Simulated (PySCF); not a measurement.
## From computed data to an observable: dipole moment from atomic charges

Al(H)(OH)2(SH2) (AlH₅O₂S), SMILES S.[OH][AlH][OH] (of its parts, which are bonded in the computed structure), neutral, multiplicity 1. Atoms are numbered in the order given.

```xyz
9

Al     0.8365     0.2845    -0.1991
H      1.9503    -0.8073    -0.4911
O      0.9809     1.4124     1.0849
H      1.6207     1.3410     1.7939
O     -0.1921     0.8125    -1.4949
H     -0.3071     1.7447    -1.6907
S     -1.1332    -1.3095     0.4509
H     -1.5979    -0.5389    -0.5707
H     -0.7208    -2.2853    -0.3885
```

Coordinates come from a PBE0-D3(BJ)/def2-SVP optimisation. Other conformers were not sampled.

Charges (e) from PBE0/def2-TZVP in PySCF:

| atom | ESP fit | IAO |
|---|---|---|
| Al1 | 0.900 | 1.037 |
| H2 | -0.305 | -0.255 |
| O3 | -0.761 | -0.856 |
| H4 | 0.374 | 0.363 |
| O5 | -0.865 | -0.873 |
| H6 | 0.449 | 0.361 |
| S7 | -0.195 | -0.067 |
| H8 | 0.217 | 0.162 |
| H9 | 0.186 | 0.128 |

The dipole moment of the full density is 1.64 D.

Question: What dipole moment does each set of point charges give, and which comes closer to that of the density?

Answer: 
μ = Σ q r, and 1 e Å = 4.8032 D.
ESP fit: Σ q r = (-0.214, -0.277, 0.066) e Å, |μ| = 1.71 D.
IAO: Σ q r = (-0.100, -0.593, 0.164) e Å, |μ| = 2.99 D.
ESP fit comes closer in size. Point charges leave out the atoms' own dipoles (lone pairs, polarised bonds); fits to the potential absorb them, partitions of the density don't.
